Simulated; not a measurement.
Basis-set series for `C1C[AsH]N1`. Total charge 0; spin multiplicity 1. All single points use the PBE0-D4/def2-TZVP geometry.

Z-matrix (Å, degrees):
```
C
As 1 2.467
N 1 1.479 2 50.2
C 1 1.535 2 53.7 3 163.6
H 1 1.095 2 140.6 3 77.8
H 1 1.096 2 111.9 3 -96.5
H 2 1.533 1 89.4 3 97.9
H 3 1.013 1 111.6 2 112.4
H 4 1.091 1 113.2 2 -110.1
H 4 1.089 1 117.1 2 120.9
```

```tsv
functional	basis	functions	energy (Eh)	HOMO (eV)	LUMO (eV)
PBE0-D4	def2-TZVPP	225	-2370.04039	-6.50	-0.38
PBE0-D4	def2-QZVPP	440	-2370.09657	-6.55	-0.56
ωB97M-V	def2-TZVPP	225	-2370.27436	-8.75	1.49
ωB97M-V	def2-QZVPP	440	-2370.32907	-8.79	1.13
```

**Question.** Give the rows for def2-SVP. (Estimate.)

**Answer.** The program gave:
```tsv
functional	basis	functions	energy (Eh)	HOMO (eV)	LUMO (eV)
PBE0-D4	def2-SVP	104	-2369.60975	-6.35	-0.13
ωB97M-V	def2-SVP	104	-2369.83746	-8.59	1.88
```

Positive LUMOs are unbound and depend on the basis. Scalar relativity is left out up to krypton.

Wall-clock times of runs on this molecule (10 atoms): PBE0-D4/def2-SVP single point, 1.1 s; PBE0-D4/def2-TZVP vibrational analysis, 94 s. They ran on 4 threads (processor not recorded). The program was a development build.
